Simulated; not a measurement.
Species: Rg I. Configuration: [Hg] 5f14 6p5.5 6d10 7s1 7p0.5 (fractional occupations, a model configuration).

All-electron calculation, scalar-relativistic Kohn-Sham, Wu-Cohen GGA, spin-polarised, spherical densities, finite nucleus; open shells are filled with parallel spins first (spin-orbit coupling, left out, can overturn this in heavy ions); Fermi nuclear charge, rms radius 6.05 fm (estimated from 0.836 A^(1/3) + 0.57 fm). Program: a radial shooting solver on a logarithmic mesh with Libxc functionals.

Energy parts (hartree):
total: -45777.4100
kinetic: 60094.5103
electron-nucleus: -121563.7613
Hartree: 16359.8759
exchange-correlation: -668.0349

Orbitals (lengths in bohr, moments of r in powers of bohr; <r^-3> diverges for s and p1/2; r(90%) holds 90 % of the orbital's charge):
orbital  occ.  eigenvalue (hartree)      <r^2>  r(90%)   <1/r>  <r^-3>
1s up       1             -6889.370  0.0001453  0.0190   182.7       -
1s down     1             -6889.368  0.0001453  0.0190   182.7       -
2s up       1             -1395.992   0.002114  0.0663   43.15       -
2s down     1             -1395.991   0.002114  0.0663   43.15       -
2p up       3             -1056.066   0.002181  0.0692   30.99  111200
2p down     3             -1056.064   0.002181  0.0692   30.99  111200
3s up       1             -373.0119    0.01375   0.161   15.41       -
3s down     1             -373.0107    0.01375   0.161   15.41       -
3p up       3             -282.1992    0.01639   0.178   12.12   29140
3p down     3             -282.1979    0.01639   0.178   12.12   29140
3d up       5             -225.8917    0.01399   0.169   10.92    2592
3d down     5             -225.8904    0.01399   0.169   10.92    2592
4s up       1             -105.8045    0.06145   0.333   6.739       -
4s down     1             -105.8027    0.06145   0.333   6.739       -
4p up       3             -76.40900    0.07745   0.376   5.502    8422
4p down     3             -76.40707    0.07745   0.376   5.502    8422
4d up       5             -54.98251    0.08357   0.397   4.924   705.6
4d down     5             -54.98047    0.08356   0.397   4.924   705.6
4f up       7             -34.93322    0.07577   0.390   4.566   165.5
4f down     7             -34.93128    0.07577   0.390   4.566   165.5
5s up       1             -27.05700     0.2380   0.648   3.188       -
5s down     1             -27.05352     0.2380   0.648   3.188       -
5p up       3             -17.30275     0.3188   0.754   2.613    2387
5p down     3             -17.29933     0.3187   0.754   2.613    2387
5d up       5              -9.54461     0.4112   0.868   2.228   175.7
5d down     5              -9.54011     0.4110   0.868   2.228   175.8
5f up       7              -2.44341     0.6197    1.10   1.781   29.33
5f down     7              -2.43585     0.6185    1.10   1.782   29.38
6s up       1              -4.74743      1.004    1.34   1.438       -
6s down     1              -4.73351      1.003    1.34   1.439       -
6p up       3              -2.17377      1.598    1.71   1.101   461.9
6p down   2.5              -2.15660      1.595    1.70   1.102   462.8
6d up       5              -0.32074      3.834    2.77  0.7200   17.70
6d down     5              -0.29656      3.771    2.74  0.7252   17.98
7s up       1              -0.37238      7.080    3.66  0.5079       -
7s down     0              -0.34039      7.049    3.66  0.5108       -
7p up     0.5              -0.06177      23.99    7.10  0.2844   22.07

The highest occupied level is 7p up at -1.681 eV. The configuration is held as typed, so some empty levels lie below it. The electron density at the nucleus is 3.693e+07 e/bohr^3 (large components only). The spin density at the nucleus is 1512 e/bohr^3 (1s -1, 2s 4, 3s 3, 4s 1, 5s 2, 6s -21, 7s 1524). The density falls to 0.001 e/bohr^3 at r = 4.47 bohr.

Timing: the run behind this took 0.34 s (wall time) on one thread (processor not recorded).
